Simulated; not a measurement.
Input (RI-MP2/cc-pVTZ):
A basis named .json is the Basis Set Exchange file of that set.

Input:
```yaml
crystal:
  periodic: [false, false, false]
  atoms:
    - {symbol: Ga, position_ang: [0.00000000, 0.00000000, 0.00000000]}
    - {symbol: H, position_ang: [-0.00000000, -0.00000000, -1.52926086]}
    - {symbol: H, position_ang: [0.00000000, 0.00000000, 1.52926086]}
basis:
  gaussian:
    orbitals: cc-pVTZ
    fitting: {mean_field: def2-universal-jkfit, correlation: cc-pVTZ-RIFIT.json}
total_charge: 1
magnetization: {spin_polarized: false}
correlation: {method: mp2, electrons: outside_noble_gas}
```

End of the output:

```
integrals: 0.01 GiB planned
302 factors; integrals over basis functions are off by at most 1.1e0 eV
226 factors; integrals over basis functions are off by at most 1.3e2 eV
mean field: 0.11 GiB planned
mean field evaluation 1: about -52358.7302 eV, gradient 7.5e0 eV
mean field evaluation 2: about -52358.9978 eV, gradient 2.1e0 eV
mean field evaluation 4: about -52359.0211 eV, gradient 1.1e-1 eV
mean field -52359.02107227 eV, -1924.1585341869 hartree, gradient 1.2e-6 eV, S^2 0.000000; 0 other end points of the search recorded, 0 dependent functions left out
14 core orbitals not correlated
reference -52359.02107227 eV, -1924.1585341869 hartree; 2, 2 occupied and 55, 55 virtual orbitals, 226 factors
second order -1.58752868 eV of doubles, -0.00000000 eV of singles
Total energy: -52360.60860096 eV, -1924.2168747900 hartree
```
